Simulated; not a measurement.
All-electron atom: the astatine ion At+ in [Hg] 6p4. All-electron calculation, scalar-relativistic Kohn-Sham, PBEsol, spin-polarised, spherical densities, point nucleus; open shells are filled with parallel spins first (spin-orbit coupling, left out, can overturn this in heavy ions); hard spherical wall at 2 bohr. Program: a radial shooting solver on a logarithmic mesh with Libxc functionals.

Unscreened Slater integrals over Kohn-Sham orbitals (hartree). They are taken over the spin-up orbitals. Empty in this configuration: 5f.

integral,value
"F0(6p,6p)",0.71501
"F2(6p,6p)",0.37311
"F0(6p,6s)",0.71173
"G1(6p,6s)",0.45878
"F0(6p,5d)",0.76586
"F2(6p,5d)",0.36670
"G1(6p,5d)",0.13130
"G3(6p,5d)",0.14079
"F0(6p,5f)",0.72779
"F2(6p,5f)",0.37604
"G2(6p,5f)",0.20260
"G4(6p,5f)",0.17819
"F0(6s,6s)",0.71057
"F0(6s,5d)",0.76223
"G2(6s,5d)",0.18360
"F0(6s,5f)",0.72758
"G3(6s,5f)",0.24387
"F0(5d,5d)",0.85544
"F2(5d,5d)",0.47277
"F4(5d,5d)",0.32581
"F0(5d,5f)",0.79636
"F2(5d,5f)",0.43431
"F4(5d,5f)",0.29754
"G1(5d,5f)",0.52449
"G3(5d,5f)",0.34126
"G5(5d,5f)",0.25008
"F0(5f,5f)",0.75536
"F2(5f,5f)",0.43370
"F4(5f,5f)",0.30685
"F6(5f,5f)",0.23521

Derived for the open shells (J is the average intra-shell exchange parameter used in DFT+U). 6p: J = F2/5 = 0.07462 hartree.

The calculation behind this took 0.39 s on one thread (processor not recorded).
